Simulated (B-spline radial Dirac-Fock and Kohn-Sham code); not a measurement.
**Ionisation energies of polonium ions, computed and tabulated**

The computed values come from a B-spline atomic structure program: relaxed Dirac-Fock hole states (ΔSCF) with Breit and QED corrections and a finite nucleus. Each value is the difference of the configuration-average energies of two neighbouring ions in their tabulated ground configurations. No correlation. NIST's values refer to the lowest levels; many for high charge states are themselves semi-empirical or theoretical. Where a p, d or f shell is open in either ion the computed value averages over both j values and all terms, while the table refers to the lowest levels; that difference holds spin-orbit splitting (largest in heavy or highly charged ions), term energies where several electrons share open shells, and correlation, and it can reach 10 % or more.

| ion | configuration | computed (eV) | NIST (eV) | kind | NIST − computed (eV) |
| --- | --- | --- | --- | --- | --- |
| Po⁴⁷⁺ | [Kr] 4d1 | 2456.9 | 2480 ± 4 | theoretical | +23.06 |
| Po⁴⁸⁺ | [Ar] 3d10 4s2 4p6 | 2801.4 | 2740 ± 4 | theoretical | -61.39 |
| Po⁴⁹⁺ | [Ar] 3d10 4s2 4p5 | 2867.9 | 2803 ± 4 | theoretical | -64.92 |
| Po⁵⁰⁺ | [Ar] 3d10 4s2 4p4 | 2934.9 | 2873 ± 4 | theoretical | -61.93 |
| Po⁵¹⁺ | [Ar] 3d10 4s2 4p3 | 3002.4 | 2938 ± 4 | theoretical | -64.40 |
| Po⁵²⁺ | [Ar] 3d10 4s2 4p2 | 3070.3 | 3194 ± 4 | theoretical | +123.65 |
| Po⁵³⁺ | [Ar] 3d10 4s2 4p1 | 3138.8 | 3268 ± 5 | theoretical | +129.24 |
| Po⁵⁴⁺ | [Ar] 3d10 4s2 | 3449.8 | 3450 ± 5 | theoretical | +0.22 |
| Po⁵⁵⁺ | [Ar] 3d10 4s1 | 3523.9 | 3524.2 ± 2.5 | semi-empirical | +0.28 |
| Po⁵⁶⁺ | [Ar] 3d10 | 5834.8 | 5785 ± 5 | theoretical | -49.82 |
| Po⁵⁷⁺ | [Ar] 3d9 | 5987.8 | 5930 ± 6 | theoretical | -57.84 |
| Po⁵⁸⁺ | [Ar] 3d8 | 6142.4 | 6084 ± 6 | theoretical | -58.44 |
| Po⁵⁹⁺ | [Ar] 3d7 | 6298.6 | 6248 ± 7 | theoretical | -50.63 |
| Po⁶⁰⁺ | [Ar] 3d6 | 6456.4 | 6405 ± 10 | theoretical | -51.40 |
| Po⁶¹⁺ | [Ar] 3d5 | 6615.7 | 6557 ± 12 | theoretical | -58.75 |
| Po⁶²⁺ | [Ar] 3d4 | 6776.7 | 6856 ± 15 | theoretical | +79.33 |

Problem. Where in this range is the largest relative jump, and why?

Solution. From Po⁵⁵⁺ (3523.9 eV) to Po⁵⁶⁺ (5834.8 eV), a factor of 1.66. The configuration goes from [Ar] 3d10 4s1 to [Ar] 3d10, so the next electron comes out of a deeper subshell.
